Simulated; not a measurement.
Results of a calculation; reference values are marked as such.
Ionisation ladder of platinum, from Pt22+ to Pt43+. Each ion is in the ground configuration listed by NIST, and IE = E(next ion) - E(this ion). Code: a radial shooting solver on a logarithmic mesh with Libxc functionals. Model: scalar-relativistic Kohn-Sham, PBEsol, spin-polarised, spherical densities, finite nucleus; open shells are filled with parallel spins first (spin-orbit coupling, left out, can overturn this in heavy ions); Fermi nuclear charge, rms radius 5.427 fm.

| species | configuration | E (hartree) | IE, Delta-SCF (eV) | -e(HOMO) (eV) | HOMO | IE, NIST (eV) | kind | error (eV) |
|---|---|---|---|---|---|---|---|---|
| Pt22+ | [Kr] 4d10 4f10 | -18204.9077 | 653.64 | 630.83 | 4f down | 660 | theory | -6.4 |
| Pt23+ | [Kr] 4d10 4f9 | -18180.8867 | 700.17 | 676.83 | 4f down | 710 | theory | -9.8 |
| Pt24+ | [Kr] 4d10 4f8 | -18155.1559 | 747.76 | 723.91 | 4f down | 760 | theory | -12.2 |
| Pt25+ | [Kr] 4d10 4f7 | -18127.6761 | 808.57 | 783.75 | 4f up | 820 | theory | -11.4 |
| Pt26+ | [Kr] 4d10 4f6 | -18097.9618 | 859.17 | 833.83 | 4f up | 870 | theory | -10.8 |
| Pt27+ | [Kr] 4d10 4f5 | -18066.3877 | 910.83 | 884.98 | 4f up | 930 | theory | -19.2 |
| Pt28+ | [Kr] 4d10 4f4 | -18032.9152 | 963.52 | 937.18 | 4f up | 980 | theory | -16.5 |
| Pt29+ | [Kr] 4d10 4f3 | -17997.5065 | 1017.2 | 990.39 | 4f up | 1040 | theory | -22.8 |
| Pt30+ | [Kr] 4d10 4f2 | -17960.1244 | 1071.9 | 1044.6 | 4f up | 1090 | theory | -18.1 |
| Pt31+ | [Kr] 4d10 4f1 | -17920.7332 | 1127.5 | 1099.8 | 4f up | 1140 | theory | -12.5 |
| Pt32+ | [Kr] 4d10 | -17879.2978 | 1411.7 | 1385.8 | 4d | 1402 | theory | +9.7 |
| Pt33+ | [Kr] 4d9 | -17827.4179 | 1465.6 | 1439.4 | 4d down | 1454 | theory | +11.6 |
| Pt34+ | [Kr] 4d8 | -17773.5585 | 1519.9 | 1493.5 | 4d down | 1509 | theory | +10.9 |
| Pt35+ | [Kr] 4d7 | -17717.7038 | 1574.6 | 1548.1 | 4d down | 1567 | theory | +7.6 |
| Pt36+ | [Kr] 4d6 | -17659.8400 | 1629.5 | 1602.9 | 4d down | 1624 | theory | +5.5 |
| Pt37+ | [Kr] 4d5 | -17599.9560 | 1699.3 | 1671.8 | 4d up | 1680 | theory | +19.3 |
| Pt38+ | [Kr] 4d4 | -17537.5080 | 1756.4 | 1728.7 | 4d up | 1763 | theory | -6.6 |
| Pt39+ | [Kr] 4d3 | -17472.9615 | 1813.9 | 1786.0 | 4d up | 1821 | theory | -7.1 |
| Pt40+ | [Kr] 4d2 | -17406.3011 | 1871.8 | 1843.7 | 4d up | 1883 | theory | -11.2 |
| Pt41+ | [Kr] 4d1 | -17337.5138 | 1930.0 | 1901.8 | 4d up | 1941 | theory | -11.0 |
| Pt42+ | [Kr] | -17266.5890 | 2209.6 | 2182.1 | 4p | 2171 | theory | +38.6 |
| Pt43+ | [Ar] 3d10 4s2 4p5 | -17185.3884 | 2267.0 | 2239.7 | 4p down | 2228 | theory | +39.0 |

Reference values: NIST Atomic Spectra Database (exp. = measured, semi-emp. = semi-empirical, theory = theoretical value adopted there). The ionisation energy per charge of the ion left behind rises most, in proportion, at Pt32+ ([Kr] 4d10), from 35.235 to 42.779 eV. Open shells are spherical and high-spin; term and fine-structure splittings are not resolved. Spin-orbit splitting is averaged out at the scalar-relativistic level.

Timing: 23 timed runs behind this needed 0.25 to 0.34 s of wall time each (median 0.29 s), on one thread (processor not recorded).
